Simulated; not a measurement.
Z-matrix (Å, degrees):
```
C
Si 1 1.862
H 1 1.092 2 110.6
H 1 1.094 2 110.1 3 -119.8
H 1 1.091 2 110.1 3 120.4
S 2 2.152 1 112.6 3 -57.1
H 2 1.487 1 110.7 3 57.7
H 2 1.484 1 111.5 3 179.1
B 6 1.826 2 100.7 1 -67.5
O 9 1.361 6 120.5 2 2.2
O 9 1.364 6 120.8 2 -177.8
H 10 0.962 9 111.9 6 -178.8
H 11 0.959 9 114.0 6 0.9
```

Charge 0, multiplicity 1.

(1) List the ωB97M-V/def2-TZVPP orbital energies in eV. (An estimate is asked.)

Results:

(1) The program gave: Occupied: -2426.19, -1807.18, -526.68, -526.65, -280.94, -220.25, -189.59, -163.33, -163.27, -163.21, -148.20, -102.35, -102.30, -102.28, -32.22, -31.29, -23.10, -22.15, -18.80, -18.06, -16.92, -14.83, -14.32, -14.12, -13.89, -13.36, -12.31, -12.10, -11.73, -11.33, -10.82, -9.55. Lowest empty: 1.93, 2.29, 2.67, 2.90, 3.20, 3.44, 3.90, 4.17.

Wall time of a run on this molecule (13 atoms): wB97M-V/def2-TZVPP single point, 8 s. It ran on one NVIDIA H100 GPU, with 2 threads of AMD EPYC 7R13. The host and GPU were shared with other jobs. The program was a development build.
